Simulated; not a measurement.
Consider the redistribution: `[F][AlH][O][SiH3]` + `CB(O[SiH3])O[SiH3]` → `[SiH3][O][AlH][O][SiH3]` + `CB(F)O[SiH3]`.

Calculated with an electronic-structure code (gas phase, PBE0-D4/def2-TZVP geometries, no zero-point term in ΔE). CCSD(T)/CBS is the MP2 limit (def2-TZVPP, def2-QZVPP) plus CCSD(T) − MP2 in def2-TZVPP, frozen cores. This one scheme is used for every species. Functionals use def2-TZVPP. B3LYP here is the variant with VWN-RPA as its local correlation; programs differ in this. One conformer a species, not always the lowest.

```
             level  ΔE (eV)
           PBE0-D4     0.00
           ωB97X-V    -0.02
            r2SCAN    -0.04
              PBE0    -0.04
             B3LYP    -0.06
CCSD(T)/def2-TZVPP    -0.03
SCS-MP2/def2-QZVPP    -0.01
      HF/CBS(def2)    -0.11
```

Question: What does CCSD(T)/CBS give? (Estimate.)

Answer: Computed: +0.02 eV. The listed levels differ from it by -0.02, -0.04, -0.06, -0.06, -0.08, -0.05, -0.03, -0.13 eV.

Largest T1 diagnostic among the species: 0.012.

The D4 term adds +0.07 eV with B3LYP and +0.04 eV with PBE0; it sums over pairs of atoms, weighted by their polarisabilities, and B3LYP, whose exchange is more repulsive, gets the larger term. In def2-TZVPP, CCSD(T) changes the Hartree–Fock value by +0.10 eV (the triples alone add +0.01 eV) and MP2 changes it by +0.12 eV.

CCSD(T)/CBS has its own doubt, a few kJ/mol and more with outer-core shells, so smaller differences from it don't rank the levels.

Wall-clock times of runs on species here (8 to 15 atoms): PBE0-D4/def2-TZVPP single point (4 runs), 2.8 to 4.5 s each on 2 to 4 threads, plus one NVIDIA H100 GPU for one of the runs; PBE0-D4/def2-TZVP vibrational analysis (3 runs), 98 s to 3 min each on 2 to 4 threads. They ran on AMD EPYC 7R13 or Arm Neoverse V1 (where recorded). Some hosts and some GPUs were shared, so the times are rough. The program was a development build.
